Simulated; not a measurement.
The structure below was handed to an optimiser as a first guess. Cl2GeH (intended: SMILES [Cl][GeH][Cl]), bond Ge2-Cl3 stretched by 0.9 A.

```xyz
4

Cl    -0.7691    -1.8791    -0.0748
Ge     0.2884    -0.1672     0.7074
Cl    -1.1962     2.2351    -0.4688
H      1.6769    -0.1888    -0.1638
```
Charge 0, spin multiplicity 2.

Method: PBE0/def2-TZVP, unrestricted.

After 8 energy evaluations the energy has fallen by 46.0 kcal/mol and the intended bonds are there. Against the start: Newly counted as bonds: Ge2–Cl3 (3.06 → 2.15 Å). The end point (Cs): not tested (no Hessian).

Final geometry:
```xyz
4

Cl    -0.8615    -1.7585    -0.0629
Ge     0.1665     0.0396     0.5192
Cl    -0.8823     1.7191    -0.3224
H      1.5772    -0.0001    -0.1339
```

At the end point <S²> = 0.75. Bonds are judged by distance (1.2 times the sum of covalent radii, 1.32 for bridging hydrogen, 1.5 where pieces are held stiffly; atoms across a flat four-ring of two O, N, S or halogen bridges, and doubly bridged s-block atoms, are not joined).
